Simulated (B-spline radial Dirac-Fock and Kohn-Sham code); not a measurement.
Binding energies of Pa at several levels of theory

System: neutral protactinium, [Rn] 5f2 6d2 7s1 (an excited configuration).

The density-functional columns are spherical, spin-unpolarised Dirac-Kohn-Sham results without Breit or QED terms: −ε is minus the orbital energy of the initial state and ΔSCF the difference of two total energies. The reference in the last column comes from Dirac-Fock energy differences between relaxed states, corrected for Breit and QED terms. All numbers are from a B-spline atomic structure program, in eV; a selection of levels is shown. For the 1s level of heavy atoms much of the gap between ΔSCF and the reference is the Breit and QED part, -708.1 eV here; for other levels the error of the functional can be larger.

| level | LDA −ε | LDA ΔSCF | Dirac-Fock |
| --- | --- | --- | --- |
| K | 112545.0 | 113299.7 | 112597.1 |
| L1 | 20934.6 | 21078.0 | 21117.6 |
| L2 | 20204.9 | 20393.5 | 20316.6 |
| L3 | 16583.7 | 16730.6 | 16733.9 |
| M1 | 5263.1 | 5305.5 | 5375.6 |
| M2 | 4926.1 | 4972.3 | 5014.5 |
| M3 | 4094.4 | 4133.9 | 4184.1 |
| M4 | 3548.7 | 3596.9 | 3613.8 |
| M5 | 3378.8 | 3424.7 | 3446.7 |
| N1 | 1329.0 | 1347.3 | 1395.3 |
| N2 | 1176.9 | 1195.2 | 1232.7 |
| N3 | 961.0 | 977.6 | 1015.6 |
| N4 | 715.3 | 732.0 | 755.2 |
| N5 | 675.5 | 691.7 | 715.2 |
| N6 | 352.5 | 369.3 | 371.1 |
| N7 | 342.3 | 358.8 | 361.2 |
| O1 | 292.2 | 300.9 | 316.2 |
| O2 | 233.4 | 241.8 | 251.7 |
| O3 | 182.8 | 190.4 | 201.7 |
| O4 | 96.37 | 103.2 | 104.1 |
| O5 | 88.92 | 95.60 | 96.67 |
| O6,7 | 1.67 | 6.23 | 3.55 |
| P2 | 27.93 | 32.23 | 31.39 |
| P3 | 19.74 | 23.70 | 23.06 |
| P4,5 | 2.09 | 4.93 | 3.63 |
| Q1 | 4.03 | 6.37 | 5.04 |

Values without a named source are computed, but for edge energies of neutral atoms, which are taken from tables.
